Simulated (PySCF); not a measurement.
A PySCF script (with the pyscf-properties extension) for the NMR shieldings of `C=C([SiH3])[Si@H]([AsH2])C=O`, C₃H₉AsOSi₂, on a GFN2-xTB geometry:

```python
import basis_set_exchange as bse
import numpy as np
from pyscf import gto, dft
from pyscf.prop import nmr

atoms = """
C    -1.216096   -1.120248    1.651405
C    -0.785394   -0.466745    0.577007
Si   -1.953964    0.032247   -0.829195
Si    1.029882    0.068452    0.417821
As    1.264319    2.196948   -0.477886
C     1.747928   -0.866517   -1.105916
O     2.043899   -0.226187   -2.086257
H    -2.248060   -1.418345    1.767824
H    -0.562462   -1.390572    2.467772
H    -1.447723   -0.527010   -2.086501
H    -3.292926   -0.488588   -0.543446
H    -1.981624    1.501961   -0.899980
H     1.774466   -0.432509    1.594960
H     2.729504    2.219312   -0.174860
H     0.998049    2.891760    0.831931
H     1.892605   -1.965017   -1.116090
"""
names = dict.fromkeys(["C", "Si", "As", "O", "H"], "pcSseg-1")
basis = {el: gto.basis.parse(bse.get_basis(n, elements=[el], fmt="nwchem")) for el, n in names.items()}
mol = gto.M(atom=atoms, basis=basis, charge=0, verbose=0)
mf = dft.RKS(mol, xc="PBE0")
mf.grids.level = 2
mf.grids.alignment = dft.numint.BLKSIZE   # the property module wants whole blocks of grid points
mf.conv_tol = 1e-9
mf.kernel()

calc = nmr.RKS(mf)   # GIAO
C = mf.mo_coeff
Co = C[:, mf.mo_occ > 0]
resp = mf.gen_response(singlet=True, hermi=2)
def vind(x):   # induced exchange potential for any number of trial vectors
    d = np.einsum("pi,xij,qj->xpq", C, 2 * x.reshape(-1, C.shape[1], Co.shape[1]), Co, optimize=True)
    return np.einsum("xpq,pi,qj->xij", resp(d - d.transpose(0, 2, 1)), C, Co, optimize=True).ravel()
mo1, _ = nmr.rhf.solve_mo1(calc, with_cphf=vind)
sigma = calc.kernel(mo1)
for i, s in enumerate(sigma):   # ppm
    w = np.linalg.eigvalsh((s + s.T) / 2)
    print("%2d %-2s iso %8.1f  s11 %8.1f  s22 %8.1f  s33 %8.1f" % (i, mol.atom_pure_symbol(i), w.mean(), *w))
```

Problem. What are the results?

Solution. 
```
 0 C  iso     30.3  s11    -87.2  s22     30.0  s33    148.1
 1 C  iso     39.1  s11    -61.1  s22     -7.1  s33    185.5
 2 Si iso    416.0  s11    368.9  s22    419.2  s33    459.8
 3 Si iso    355.6  s11    314.4  s22    334.8  s33    417.5
 4 As iso   2011.2  s11   1863.1  s22   1987.8  s33   2182.8
 5 C  iso    -63.6  s11   -198.3  s22    -89.3  s33     96.8
 6 O  iso   -600.4  s11  -1645.9  s22   -550.0  s33    394.6
 7 H  iso     24.7  s11     21.6  s22     23.5  s33     28.9
 8 H  iso     24.7  s11     21.2  s22     23.7  s33     29.2
 9 H  iso     27.6  s11     24.2  s22     27.1  s33     31.5
10 H  iso     27.7  s11     24.4  s22     25.9  s33     32.8
11 H  iso     27.3  s11     22.7  s22     28.7  s33     30.4
12 H  iso     26.3  s11     22.2  s22     25.3  s33     31.4
13 H  iso     30.2  s11     22.9  s22     23.8  s33     43.7
14 H  iso     30.3  s11     23.1  s22     25.0  s33     43.0
15 H  iso     19.4  s11     13.5  s22     20.5  s33     24.2
```

These numbers come from an equivalent density-fitted implementation of the same equations, which agrees with the script to about 0.01 ppm for H and up to a few tenths of a ppm for heavy atoms, so last digits may differ.

Relativistic effects, spin–orbit coupling among them, are left out; they matter for As and for the light atoms bonded to it.

Size and cost of the density-fitted run: 202 basis functions, 42 s wall time on 1 thread of an Arm Neoverse V1, shared host; peak memory 1 GiB.
